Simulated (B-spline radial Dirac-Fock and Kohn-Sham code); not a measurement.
**How the binding energies of Md⁶⁴⁺ add up**

System: the Md⁶⁴⁺ ion, [Kr] 4d1; nuclear rms radius 5.8921 fm (A = 258).

Calculated with a radial atomic solver, using ΔSCF Dirac-Fock with Breit, self-energy and vacuum polarisation, finite nucleus, configuration average. The model has no electron correlation. Energies are counted from the vacuum level.

All terms are in eV, carry their sign (relaxation lowers the binding energy) and add up to the binding energy; ⟨r⟩ is the mean radius of the orbital in the initial state.

| subshell | −ε (Koopmans) | relaxation | Gaunt | retardation | QED | binding energy | ⟨r⟩ (bohr) |
| --- | --- | --- | --- | --- | --- | --- | --- |
| K (1s) | 150609.6 | -71.63 | -746.92 | 73.70 | -359.04 | 149505.7 | 0.012 |
| L1 (2s) | 32540.4 | -27.68 | -98.02 | 8.15 | -63.51 | 32359.4 | 0.049 |
| L2 (2p1/2) | 31597.8 | -33.78 | -160.16 | 13.56 | -8.29 | 31409.1 | 0.039 |
| L3 (2p3/2) | 25422.5 | -26.22 | -96.45 | 23.89 | -9.05 | 25314.7 | 0.050 |
| M1 (3s) | 11285.9 | -6.55 | -22.47 | 2.12 | -15.30 | 11243.7 | 0.126 |
| M2 (3p1/2) | 10866.3 | -7.69 | -35.28 | 2.58 | -2.51 | 10823.4 | 0.117 |
| M3 (3p3/2) | 9346.4 | -5.68 | -21.21 | 5.46 | -2.70 | 9322.3 | 0.136 |
| M4 (3d3/2) | 8717.8 | -7.78 | -15.96 | 1.61 | 0.90 | 8696.6 | 0.117 |
| M5 (3d5/2) | 8427.1 | -7.00 | -11.61 | 1.77 | 0.22 | 8410.5 | 0.122 |
| N1 (4s) | 5357.2 | -0.91 | -7.70 | 0.86 | -5.08 | 5344.4 | 0.253 |
| N2 (4p1/2) | 5154.8 | -1.08 | -11.61 | 0.96 | -0.81 | 5142.3 | 0.248 |
| N3 (4p3/2) | 4641.2 | -0.79 | -7.10 | 2.02 | -0.93 | 4634.4 | 0.275 |
| N4,5 (4d) | 4316.8 | -0.87 | -4.22 | 0.77 | 0.13 | 4312.6 | 0.269 |

For the deepest level, K (1s), the Breit terms make up -0.450 % of the binding energy, QED -0.240 % and orbital relaxation -0.048 %.

Spin-orbit splittings: 2p 6094.5 eV, 3p 1501.2 eV, 3d 286.1 eV, 4p 507.9 eV.

Going to the tabulated ground configuration of the next ion removes an electron from N4,5 (4d), computed at 4312.6 eV. NIST lists 4371 ± 24 eV as the ionisation energy of this species (theoretical), +58.39 eV from the computed value. Where a p, d or f shell is open in either ion the computed value averages over both j values and all terms, while the table refers to the lowest levels; that difference holds spin-orbit splitting (largest in heavy or highly charged ions), term energies where several electrons share open shells, and correlation, and it can reach 10 % or more.
